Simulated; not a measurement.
Basis sets compared for MnCl tetraethynylporphyrin (C₂₈H₁₂ClMnN₄). The state is a quintet with charge 0. Geometry PBE-D4/def2-SVP. The program on 4 threads of AMD EPYC 7R13 on a shared host and a share (37 GiB) of an NVIDIA H100 80GB HBM3; times are rough, and most runs start from earlier orbitals.

Cartesian coordinates in Å:
```
C -1.806 -3.101 -4.953
C -1.439 -2.469 -3.968
C -1.015 -1.732 -2.823
C -1.988 -1.011 -2.096
C -3.382 -0.973 -2.460
C -4.007 -0.183 -1.530
C -2.989 0.254 -0.608
N -1.757 -0.249 -0.970
C -3.249 1.091 0.498
C -4.594 1.512 0.722
C -5.750 1.873 0.913
C -2.253 1.534 1.396
C -2.521 2.401 2.515
C -1.322 2.607 3.147
C -0.333 1.863 2.407
N -0.911 1.220 1.333
C 1.034 1.826 2.756
C 1.455 2.552 3.909
C 1.817 3.178 4.900
C 2.009 1.109 2.027
C 3.406 1.086 2.380
C 4.031 0.295 1.451
C 3.010 -0.157 0.540
N 1.780 0.356 0.895
C 3.269 -1.000 -0.563
C 4.610 -1.436 -0.778
C 5.763 -1.810 -0.965
C 2.274 -1.435 -1.465
C 2.545 -2.284 -2.597
C 1.346 -2.489 -3.230
C 0.354 -1.763 -2.478
N 0.934 -1.113 -1.408
H -2.130 -3.661 -5.819
H -3.810 -1.491 -3.323
H -5.064 0.093 -1.460
H -6.770 2.189 1.082
H -3.510 2.796 2.769
H -1.106 3.208 4.036
H 2.136 3.727 5.775
H 3.837 1.616 3.235
H 5.090 0.031 1.373
H 6.779 -2.143 -1.127
H 3.537 -2.665 -2.861
H 1.134 -3.076 -4.129
Mn -0.036 -0.176 0.126
Cl -0.410 -2.001 1.428
```

The 6-31G sets use Cartesian d functions. B3LYP takes the VWN-RPA correlation. Single mean-field runs in def2-SVP, def2-TZVP are fitted with def2-universal-jkfit.

Binding counts from free atoms (C triplet, N quartet, H doublet, Mn sextet, Cl doublet) in the same basis, without a counterpoise term.

| level | functions | energy (Eh) | HOMO (eV) | LUMO (eV) | binding per atom (eV) | wall time |
| --- | --- | --- | --- | --- | --- | --- |
| PBE-D4/def2-SVP | 557 | -2901.2107 | -4.49 | -3.74 | 5.90 | 10 s |
| B3LYP-D4/6-31G | 354 | -2904.0040 | -5.28 | -3.09 | 5.35 | 16 s |
| PBE0-D4/def2-SVP | 557 | -2901.2898 | -5.71 | -3.27 | 5.70 | 14 s |

Question: Estimate the rows for PBE-D4/def2-TZVP, B3LYP-D4/def2-TZVP, PBE0-D4/def2-TZVP (with forces).

Answer: 
```tsv
level	functions	energy (Eh)	HOMO (eV)	LUMO (eV)	binding per atom (eV)	wall time
PBE-D4/def2-TZVP	1146	-2902.8864	-4.64	-3.85	5.79	15 s
B3LYP-D4/def2-TZVP	1146	-2904.9488	-5.57	-3.40	5.48	22 s
PBE0-D4/def2-TZVP (with forces)	1146	-2902.9540	-5.77	-3.32	5.59	33 s
```
